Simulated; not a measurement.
Isolated molecules relaxed with PBE0-D4/def2-TZVP; ΔE leaves out vibrations. CCSD(T)/CBS is the MP2 limit (def2-TZVPP, def2-QZVPP) plus CCSD(T) − MP2 in def2-TZVPP, frozen cores. This one scheme is used for every species. Functionals use def2-TZVPP. One conformer a species, not always the lowest.

`BCC(C)N` + BH₃ → `BCC(B)C` + NH₃  (formal exchange of groups at a C–N bond)

`BCC(C)N`:

Z-matrix (Å, degrees):
```
C
C 1 1.520
B 1 1.547 2 118.6
H 1 1.099 2 110.8 3 -131.0
H 1 1.107 2 108.7 3 116.2
N 2 1.459 1 109.4 3 -165.2
C 2 1.525 1 110.8 3 68.4
H 2 1.097 1 107.8 3 -49.7
H 3 1.200 1 121.4 2 15.3
H 3 1.198 1 120.2 2 -168.3
H 6 1.014 2 110.5 1 -177.8
H 6 1.015 2 109.7 1 -60.7
H 7 1.095 2 110.4 1 60.6
H 7 1.094 2 111.5 1 -59.4
H 7 1.093 2 111.1 1 -179.7
```

BH₃:

```xyz
4

B     0.000    0.000    0.000
H     0.282    0.985   -0.613
H     0.848   -0.599    0.589
H    -1.129   -0.385    0.024
```

`BCC(B)C`:

```xyz
15

B    -1.508   -0.355   -0.713
C    -0.868   -0.197    0.679
C     0.324    0.231   -0.271
B     0.316    1.379    0.751
C     1.416   -0.804   -0.373
H    -2.145    0.552   -1.162
H    -1.427   -1.399   -1.288
H    -0.564   -1.037    1.292
H    -1.276    0.630    1.295
H    -0.072    0.535   -1.272
H    -0.341    2.356    0.548
H     1.033    1.299    1.705
H     1.892   -0.943    0.600
H     2.184   -0.476   -1.076
H     1.037   -1.770   -0.716
```

NH₃:

Z-matrix (Å, degrees):
```
N
H 1 1.013
H 1 1.013 2 107.1
H 1 1.013 2 107.1 3 -114.5
```

Q: Is it downhill or uphill in electronic energy at CCSD(T)/CBS, and by how much? (An estimate is asked.)

A: Computed: Downhill: ΔE = -85.4 kJ/mol.

Q: What do these levels give: ωB97M-V, r2SCAN, PBE0, SCS-MP2/def2-TZVPP, CCSD/def2-TZVPP, CCSD(T)/def2-TZVPP? (Estimate.)

A: Computed: ωB97M-V -87.4, r2SCAN -98.3, PBE0 -98.1, SCS-MP2/def2-TZVPP -75.0, CCSD/def2-TZVPP -71.1, CCSD(T)/def2-TZVPP -81.8 kJ/mol.

Largest T1 diagnostic among the species: 0.011.

From PBE to PBE0 (25 % exact exchange), in def2-TZVPP and without D4, ΔE moves by +8.6 kJ/mol. The D4 term adds −3.7 kJ/mol with B3LYP and −1.8 kJ/mol with PBE0; it sums over pairs of atoms, weighted by their polarisabilities, and B3LYP, whose exchange is more repulsive, gets the larger term. In def2-TZVPP, CCSD(T) changes the Hartree–Fock value by −67.7 kJ/mol (the triples alone add −10.7 kJ/mol) and MP2 changes it by −82.3 kJ/mol.

B3LYP here is the variant with VWN-RPA as its local correlation; programs differ in this.

Wall times of runs on species here (4 to 15 atoms): B97M-V/def2-TZVPP single point (2 runs), 1.1 to 1.2 s each on 2 threads; PBE0-D4/def2-TZVPP single point (4 runs), 0.45 to 3.8 s each on 2 to 4 threads; PBE0-D4/def2-TZVP vibrational analysis (2 runs), 3.5 to 7.5 s each on 2 threads; CCSD(T)/def2-QZVPP single point (2 runs), 4.6 to 10 s each on 2 threads; MP2/def2-QZVPP single point (2 runs), 24 to 43 s each on 4 threads; CCSD(T)/def2-TZVPP single point (4 runs), 0.85 s to 17 min each on 2 to 4 threads. They ran on various AMD EPYC, Arm Neoverse and Intel Xeon processors (where recorded). Some hosts were shared with other jobs. The program was a development build.
